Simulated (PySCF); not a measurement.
# Correlation energy of Rn⁺ (radon, charge +1)

[Xe] 4f14 5d10 6s2 6p5, 2P determinant. Calculation: PySCF 2.14, in cc-pVDZ-PP with ECP60MDF; scalar relativity through the core potential. Frozen: 5s2 5p6 5d10; 7 electrons correlated.

MP2 pair energies summed by pair of shells (mhartree):

| pair | energy | share (%) |
| --- | --- | --- |
| 6p-6p | -45.17 | 69.4 |
| 6s-6p | -17.09 | 26.2 |
| 6s-6s | -2.86 | 4.4 |

Total MP2 correlation energy: -65.12 mhartree.

Same-spin part -17.19 and opposite-spin part -47.93 mhartree; SCS-MP2 scales them by 1/3 and 6/5 to -63.25 mhartree.

```
  level  correlation energy (mhartree)
   CCSD                         -75.18
    (T)                          -0.52
CCSD(T)                         -75.70
```

Diagnostics: T1 = 0.0057, D1 = 0.0132, largest double amplitude 0.040.

Spin-orbit coupling, absent here, splits the open shell strongly.

Cost of the coupled-cluster step: 0.14 s of wall time on 1 thread of AMD EPYC 7R43 64-Core Processor (shared host), for 7 correlated electrons.

Iterations:

```
CC2 = 0
CCSD nocc = (np.int64(4), np.int64(3)), nmo = (14, 14)
frozen orbitals [[0, 1, 2, 3, 4, 5, 6, 7, 8], [0, 1, 2, 3, 4, 5, 6, 7, 8]]
max_cycle = 100
direct = 0
conv_tol = 1e-08
conv_tol_normt = 1e-06
diis_space = 8
diis_start_cycle = 0
Init t2, MP2 energy = -0.0651237743105002
Init E_corr(UCCSD) = -0.0651237743121701
cycle = 1  E_corr(UCCSD) = -0.0731856020866758  dE = -0.00806182777  norm(t1,t2) = 0.029248
cycle = 2  E_corr(UCCSD) = -0.0746511690144545  dE = -0.00146556693  norm(t1,t2) = 0.00798874
cycle = 3  E_corr(UCCSD) = -0.075183957630543  dE = -0.000532788616  norm(t1,t2) = 0.00270112
cycle = 4  E_corr(UCCSD) = -0.075177415419035  dE = 6.54221151e-06  norm(t1,t2) = 0.000252263
cycle = 5  E_corr(UCCSD) = -0.0751786365067837  dE = -1.22108775e-06  norm(t1,t2) = 5.29219e-05
cycle = 6  E_corr(UCCSD) = -0.0751783513708126  dE = 2.85135971e-07  norm(t1,t2) = 9.73732e-06
cycle = 7  E_corr(UCCSD) = -0.0751784020794771  dE = -5.07086644e-08  norm(t1,t2) = 1.50728e-06
cycle = 8  E_corr(UCCSD) = -0.0751783918629891  dE = 1.02164879e-08  norm(t1,t2) = 1.65344e-07
cycle = 9  E_corr(UCCSD) = -0.0751783928118413  dE = -9.48852164e-10  norm(t1,t2) = 2.51792e-08
UCCSD converged
E(UCCSD) = -287.2130434993767  E_corr = -0.07517839281184131
UCCSD(T) correction = -0.000523026633676784
```
